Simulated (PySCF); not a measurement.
Species: C7H11Cl.
Numbering: `[CH2:1]=[C:2]1[CH2:3][CH2:4][CH2:5][C@H:6]([Cl:7])[CH2:8]1` (hydrogens: H9, H10 on C1; H11, H12 on C3; H13, H14 on C4; H15, H16 on C5; H17 on C6; H18, H19 on C8)

Vertical excitations from PySCF (density fitting, frozen core in the response, grid level 2 and gas phase unless stated; continuum runs use non-equilibrium linear response for the excitations) on a GFN2-xTB geometry. Reference run:

| settings | S1, eV (f) | S2, eV (f) | S3, eV (f) | S4, eV (f) | S5, eV (f) | S6, eV (f) | T1, eV (Tamm–Dancoff) | mean α (au) |
| --- | --- | --- | --- | --- | --- | --- | --- | --- |
| PBE0/def2-SVPD, full TDDFT, 6 singlets | 6.62 (0.187) | 7.02 (0.003) | 7.06 (0.021) | 7.19 (0.132) | 7.51 (0.012) | 7.60 (0.009) | 4.37 | 95.7 |

What do these settings give: mPW1PW91/def2-SVPD, full TDDFT, 3 singlets?

```
                                  settings    S1, eV (f)    S2, eV (f)    S3, eV (f)  S4, eV (f)  S5, eV (f)  S6, eV (f)  T1, eV (Tamm–Dancoff)  mean α (au)
mPW1PW91/def2-SVPD, full TDDFT, 3 singlets  6.63 (0.187)  7.04 (0.003)  7.06 (0.026)           –           –           –                      –         95.2
```

S1 moves by +0.01 eV (mPW1PW91 has 25 % exact exchange, PBE0 25 % exact exchange). States are counted by energy in each run and needn't keep their character from row to row.

Give the leading configurations of S1 (H = HOMO, L = LUMO) and the HOMO–LUMO gap of each run.

| settings | S1 configurations (weight) | S1 (eV) | orbital gap (eV) | S1 − gap (eV) |
| --- | --- | --- | --- | --- |
| PBE0/def2-SVPD, full TDDFT, 6 singlets | H→L 0.82, H→L+1 0.08 | 6.62 | 7.30 | -0.68 |
| mPW1PW91/def2-SVPD, full TDDFT, 3 singlets | H→L 0.82, H→L+1 0.08 | 6.63 | 7.31 | -0.68 |

One conformer stands for the species.

Wall time of the runs with 19 atoms in the input: TDDFT mPW1PW91/def2-SVPD, 43 s; TDDFT PBE0/def2-SVPD, 53 s. They ran on one thread of Arm Neoverse V1. This isn't a like-for-like benchmark. The hosts were shared with other jobs, which can slow a run.
